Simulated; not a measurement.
The numbers below are computed, except where a source is named.
Problem. Th2+, configuration [Rn] 5f2 (not the ground configuration). Level of theory: non-relativistic Kohn-Sham, BLYP, spin-polarised, spherical densities, point nucleus; open shells are filled with parallel spins first (spin-orbit coupling, left out, can overturn this in heavy ions); relativity is left out, which matters for an element this heavy (a radial shooting solver on a logarithmic mesh with Libxc functionals). Some entries of the table are withheld. Estimate them.

orbital,occ.,eigenvalue (eV),<r^2> (bohr^2),<1/r> (bohr^-1)
1s down,1,-95972.74,0.0003772,89.44
1s up,1,-95972.74,0.0003772,89.44
2s up,1,-16564.30,0.005804,21.19
2s down,1,-16564.29,0.005804,21.19
2p up,3,-16012.88,0.004264,21.23
2p down,3,-16012.88,0.004264,21.23
3s up,1,-4140.716,0.03511,8.321
3s down,1,-4140.521,0.03511,8.321
3p up,3,-3872.384,0.03207,8.285
3p down,3,-3872.205,0.03207,8.285
3d up,5,-3370.942,0.02432,8.233
3d down,5,-3370.813,0.02432,8.234
4s up,1,-1030.765,0.1595,3.747
4s down,1,-1030.690,0.1595,3.746
4p up,3,-908.1410,0.1606,3.669
4p down,3,-908.0610,0.1605,3.669
4d up,5,-679.8757,0.1607,3.514
4d down,5,-679.7789,0.1607,3.514
4f up,7,-364.8467,0.1550,3.264
4f down,7,-364.6914,0.1549,3.265
5s up,1,-227.2279,0.6923,1.714
5s down,1,-226.4557,0.6908,1.716
5p up,3,-180.9371,0.7625,1.622
5p down,3,-180.0982,0.7607,1.625
5d up,5,-100.9358,0.9820,(1)
5d down,5,-99.9567,0.9794,(2)
6s up,1,-43.0070,3.522,0.7242
6s down,1,-42.1115,3.561,0.7197
6p up,3,(3),4.516,0.6369
6p down,3,(4),4.592,0.6311
5f up,2,-15.5316,(5),0.8814
5f down,0,-14.5272,(6),0.8723

Solution. 
(1) 5d up <1/r> (bohr^-1): 1.413
(2) 5d down <1/r> (bohr^-1): 1.416
(3) 6p up eigenvalue (eV): -30.5001
(4) 6p down eigenvalue (eV): -29.7537
(5) 5f up <r^2> (bohr^2): 2.830
(6) 5f down <r^2> (bohr^2): 2.951

Timing: the run behind this took 0.25 s of wall time on one thread (processor not recorded).
